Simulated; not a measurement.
Values are calculated unless marked as measured or tabulated.
Bk VIII, configuration [Rn] 5f4.

Level of theory: Dirac Kohn-Sham, PBE, spin-unpolarised, spherical densities, finite nucleus; open shells fill j = l - 1/2 first; Fermi nuclear charge, rms radius 5.82 fm (estimated from 0.836 A^(1/3) + 0.57 fm) (a radial shooting solver on a logarithmic mesh with Libxc functionals).

Energy parts (eV):
total: -875883.49
kinetic: 1104551.23
electron-nucleus: -2280807.48
Hartree: 314646.11
exchange-correlation: -14273.34

Orbitals (lengths in bohr, moments of r in powers of bohr):
orbital  occ.  eigenvalue (eV)      <r^2>      <r>  small-component weight
1s1/2       2        -131804.5  0.0002249  0.01261                1.44e-01
2s1/2       2        -25211.44   0.003282  0.05203                3.44e-02
2p1/2       2        -24391.43   0.002229  0.04177                3.46e-02
2p3/2       4        -19395.77   0.003388  0.05270                2.86e-02
3s1/2       2        -6551.978    0.02127   0.1358                1.19e-02
3p1/2       2        -6170.440    0.01898   0.1271                1.19e-02
3p3/2       4        -5003.466    0.02503   0.1467                1.01e-02
3d3/2       4        -4398.210    0.01865   0.1261                9.99e-03
3d5/2       6        -4168.920    0.02024   0.1317                9.56e-03
4s1/2       2        -1799.015    0.09749   0.2936                4.41e-03
4p1/2       2        -1622.758    0.09647   0.2909                4.31e-03
4p3/2       4        -1310.230     0.1227   0.3287                3.63e-03
4d3/2       4        -1030.006     0.1204   0.3233                3.41e-03
4d5/2       6        -973.6157     0.1285   0.3343                3.25e-03
4f5/2       6        -604.7527     0.1183   0.3187                2.91e-03
4f7/2       8        -589.3944     0.1221   0.3240                2.84e-03
5s1/2       2        -489.7249     0.4027   0.6002                1.50e-03
5p1/2       2        -418.0411     0.4306   0.6193                1.40e-03
5p3/2       4        -338.5129     0.5444   0.6968                1.16e-03
5d3/2       4        -232.3783     0.6560   0.7612                9.63e-04
5d5/2       6        -220.2252     0.7001   0.7864                9.11e-04
6s1/2       2        -147.1747      1.714    1.242                4.30e-04
6p1/2       2        -123.3219      1.992    1.338                3.72e-04
6p3/2       4        -106.2560      2.511    1.503                3.02e-04
5f5/2       4        -102.2824      1.174    1.005                5.60e-04
5f7/2       0        -100.2669      1.214    1.022                5.43e-04

The highest occupied level is 5f5/2 at -102.28 eV. Summed over all electrons, <r^2> = 37.04 bohr^2, which gives a Langevin (diamagnetic) susceptibility term of -29.3 x 10^-6 cm^3/mol. For comparison, the ionisation energy in NIST's Atomic Spectra Database is 114 eV (theoretical). In exact Kohn-Sham theory the highest level is minus the ionisation energy, but local and semilocal functionals leave it too shallow, through self-interaction and a potential that decays too fast; potentials with the right tail come closer. The density falls to 0.001 e/bohr^3 at r = 2.94 bohr. The electron density at the nucleus is 9.454e+06 e/bohr^3.

Beside tabulated values, note that spin-unpolarised runs miss the spin-polarisation part of the exchange energy of open shells.

Timing: the calculation behind this took 0.2 s on one thread (processor not recorded).
